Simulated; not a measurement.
All-electron atom: Tm3+ in [Kr] 4d10 4f12 5s2 5p5 6s1 (not the ground configuration). Calculated with a radial shooting solver on a logarithmic mesh with Libxc functionals: scalar-relativistic Kohn-Sham, AM05, spin-polarised, spherical densities, point nucleus; open shells are filled with parallel spins first (spin-orbit coupling, left out, can overturn this in heavy ions).

Unscreened Slater integrals over Kohn-Sham orbitals (cm^-1). They are taken over the spin-up orbitals.

F0(6s,6s): 69878
F0(6s,4f): 90718
G3(6s,4f): 3958.6
F0(6s,5p): 84940
G1(6s,5p): 7957.2
F0(6s,5s): 86635
G0(6s,5s): 4524.1
F0(4f,4f): 277020
F2(4f,4f): 130480
F4(4f,4f): 81616
F6(4f,4f): 58644
F0(4f,5p): 171770
F2(4f,5p): 58184
G2(4f,5p): 29519
G4(4f,5p): 22961
F0(4f,5s): 192770
G3(4f,5s): 34981
F0(5p,5p): 142710
F2(5p,5p): 77142
F0(5p,5s): 152470
G1(5p,5s): 102010
F0(5s,5s): 165230

Derived for the open shells (J is the average intra-shell exchange parameter used in DFT+U). 4f: F4/F2 = 0.625, F6/F2 = 0.449, J = (286 F2 + 195 F4 + 250 F6)/6435 = 10550 cm^-1. 5p: J = F2/5 = 15430 cm^-1.

Timing: the calculation behind this needed 0.31 s on one thread (processor not recorded).
